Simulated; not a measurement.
Lr2+, 101 electrons, occupied as [Rn] 5f14 7s1.

All-electron calculation, non-relativistic Kohn-Sham, r2SCAN, spin-polarised, spherical densities, point nucleus; open shells are filled with parallel spins first (spin-orbit coupling, left out, can overturn this in heavy ions); meta-GGA in the generalised Kohn-Sham scheme; relativity is left out, which matters for an element this heavy. Program: a radial shooting solver on a logarithmic mesh with Libxc functionals.

Energy parts (hartree):
| part | energy |
|---|---|
| total | -33562.8413 |
| kinetic | 33556.8450 |
| electron-nucleus | -79600.5774 |
| Hartree | 13006.0302 |
| exchange-correlation | -525.1391 |

Orbitals (lengths in bohr, moments of r in powers of bohr; r(max) is where P^2 peaks):
| orbital | occ. | eigenvalue (hartree) | r(max) |
|---|---|---|---|
| 1s up | 1 | -4672.210 | 0.009745 |
| 1s down | 1 | -4672.210 | 0.009745 |
| 2s up | 1 | -830.6916 | 0.05254 |
| 2s down | 1 | -830.6914 | 0.05254 |
| 2p up | 3 | -806.5200 | 0.04063 |
| 2p down | 3 | -806.5198 | 0.04063 |
| 3s up | 1 | -217.8558 | 0.1410 |
| 3s down | 1 | -217.8558 | 0.1410 |
| 3p up | 3 | -205.7580 | 0.1318 |
| 3p down | 3 | -205.7580 | 0.1318 |
| 3d up | 5 | -183.1744 | 0.1023 |
| 3d down | 5 | -183.1743 | 0.1023 |
| 4s up | 1 | -58.71845 | 0.3027 |
| 4s down | 1 | -58.71816 | 0.3027 |
| 4p up | 3 | -52.88048 | 0.2986 |
| 4p down | 3 | -52.88016 | 0.2986 |
| 4d up | 5 | -41.95335 | 0.2849 |
| 4d down | 5 | -41.95305 | 0.2849 |
| 4f up | 7 | -26.68479 | 0.2370 |
| 4f down | 7 | -26.68453 | 0.2370 |
| 5s up | 1 | -13.46164 | 0.6056 |
| 5s down | 1 | -13.46096 | 0.6056 |
| 5p up | 3 | -11.02727 | 0.6187 |
| 5p down | 3 | -11.02656 | 0.6187 |
| 5d up | 5 | -6.67969 | 0.6490 |
| 5d down | 5 | -6.67876 | 0.6490 |
| 6s down | 1 | -2.28557 | 1.301 |
| 6s up | 1 | -2.28538 | 1.300 |
| 6p up | 3 | -1.60336 | 1.415 |
| 6p down | 3 | -1.60273 | 1.416 |
| 5f up | 7 | -1.45079 | 0.7341 |
| 5f down | 7 | -1.44855 | 0.7340 |
| 7s up | 1 | -0.57720 | 3.261 |

The highest occupied level is 7s up at -15.707 eV. The electron density at the nucleus is 7.916e+05 e/bohr^3. Summed over all electrons, <r^2> = 63.10 bohr^2, which gives a Langevin (diamagnetic) susceptibility term of -50 x 10^-6 cm^3/mol. The density falls to 0.001 e/bohr^3 at r = 4.39 bohr. The spin density at the nucleus is 17.60 e/bohr^3 (1s 0.06, 2s 0.02, 3s 0.02, 4s 0.01, 5s 0.03, 6s 0.53, 7s 16.93). Virial ratio -V/T = 2.00018.

The calculation behind this took 0.38 s on one thread (processor not recorded).
